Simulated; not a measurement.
Reaction (redistribution): `F[SiH2][SbH2]` + `CC#C[SiH2]Cl` → `F[SiH2]C#C[SiH2]Cl` + `[CH3][SbH2]`

Calculated with an electronic-structure code (gas phase, PBE0-D4/def2-TZVP geometries, no zero-point term in ΔE). CCSD(T)/CBS is the MP2 limit (def2-TZVPP, def2-QZVPP) plus CCSD(T) − MP2 in def2-TZVPP, frozen cores. Functionals use def2-TZVPP. B3LYP here is the variant with VWN-RPA as its local correlation; programs differ in this. def2 core potentials past Kr. For Sb outer-core shells are correlated without core-valence functions, which leaves a few kJ/mol of doubt a bond.

```tsv
level	ΔE (kJ/mol)	difference from CCSD(T)/CBS
PBE-D4	17.5	20.2
r2SCAN-D4	8.8	11.5
PBE0-D4	16.9	19.6
B3LYP-D4	6.0	8.7
ωB97X-V	6.1	8.8
ωB97M-V	3.2	5.9
B2PLYP	-0.3	2.4
PBE	17.6	20.3
r2SCAN	8.9	11.6
PBE0	17.0	19.7
B3LYP	6.2	8.9
HF/def2-TZVPP	-1.9	0.8
MP2/def2-TZVPP	-7.1	-4.4
SCS-MP2/def2-TZVPP	-10.6	-7.9
CCSD/def2-TZVPP	-5.2	-2.5
CCSD(T)/def2-TZVPP	-6.2	-3.5
HF/def2-QZVPP	-2.6	0.1
MP2/def2-QZVPP	-5.4	-2.7
SCS-MP2/def2-QZVPP	-9.0	-6.3
HF/CBS(def2)	-2.7	0.0
MP2/CBS(def2)	-3.7	-1.0
CCSD/CBS(def2)	-1.7	1.0
CCSD(T)/CBS	-2.7	0
```

Largest T1 diagnostic among the species: 0.013.

In def2-TZVPP, CCSD(T) changes the Hartree–Fock value by −4.3 kJ/mol (the triples alone add −1.0 kJ/mol) and MP2 changes it by −5.3 kJ/mol.

CCSD(T)/CBS has its own doubt, a few kJ/mol and more with outer-core shells, so smaller differences from it don't rank the levels.

Wall-clock times of runs on species here (7 to 10 atoms): PBE-D4/def2-TZVPP single point (4 runs), 1.3 to 3.7 s each; r2SCAN-D4/def2-TZVPP single point (4 runs), 2 to 7 s each; MP2/def2-QZVPP single point (4 runs), 10 to 32 s each; CCSD(T)/def2-TZVPP single point (4 runs), 18 s to 3.1 min each. They ran on 2 to 4 threads of Arm Neoverse V1 or Intel Xeon Platinum 8259CL (where recorded). Some hosts were shared, so the times are rough. The program was a development build.
